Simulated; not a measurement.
Reactions of C$_{8}$H$_{18}$O (`CCCCCCCCO`).

Calculated with an electronic-structure code (gas phase, PBE0-D4/def2-TZVP geometries, no zero-point term in ΔE). CCSD(T)/CBS is the MP2 limit (def2-TZVPP, def2-QZVPP) plus CCSD(T) − MP2 in def2-TZVPP, frozen cores. This one scheme is used for every species, atoms too. For atomizations the MP2-based limit and the directly extrapolated one differ by several kJ/mol either way, and by 10 to 25 for some Ge, Se and Sn compounds, so smaller differences from it don't rank the levels. No spin–orbit coupling; open shells (•) take unrestricted orbitals. Spin–orbit coupling would lower the free atoms: a little for C, O. Elements past krypton have def2 core potentials. Bonds to In, Sn are less sure, by a few kJ/mol each and by 10 to 20 or more in all where they break to atoms, as the def2 sets lack core-valence functions. Each species was taken in one conformer, which may not be the lowest.

(1) Order these by ΔE at CCSD(T)/CBS, lowest first. (Best estimate.)
A. `CCCCCCCCO` → 8 C• + 18 H• + O•
B. `CCCCCCCCO` + ethane → `CCCCCCCC` + ethanol
C. `CCCCCCCCO` + H₂ → `CCCCCCCO` + CH₄
D. `CCCCCCCCO` + CH₄ → `CCCCCCCO` + ethane
E. `CCCCCCCCO` + `[OH][SnH3]` → `OC[O][SnH3]` + `CCCCCCC`
F. `CCCCCCCCO` + `[CH3][In]([OH])[F]` → `C[O][In]([CH3])[F]` + `CCCCCCCO`
G. `CCCCCCCCO` → `[CH2]` (triplet) + `CCCCCCCO`

Largest T1 diagnostic: 0.016, for `[CH3][In]([OH])[F]`.

Results:

(1) C (-0.70 eV), B (-0.02 eV), D (+0.10 eV), E (+0.21 eV), F (+0.58 eV), G (+4.52 eV), A (+111.70 eV).

Wall-clock times of runs on species here (2 to 27 atoms): PBE0-D4/def2-TZVPP single point (13 runs), 0.05 to 12 s each on 2 to 6 threads, plus one NVIDIA H100 GPU for 4 of the runs; CCSD(T)/def2-TZVPP single point (13 runs), 0.1 s to 5.6 min each on 2 to 6 threads, plus one NVIDIA H100 GPU for 4 of the runs. They ran on various AMD EPYC, Arm Neoverse and Intel Xeon processors (where recorded). Some hosts and some GPUs were shared with other jobs. The program was a development build.
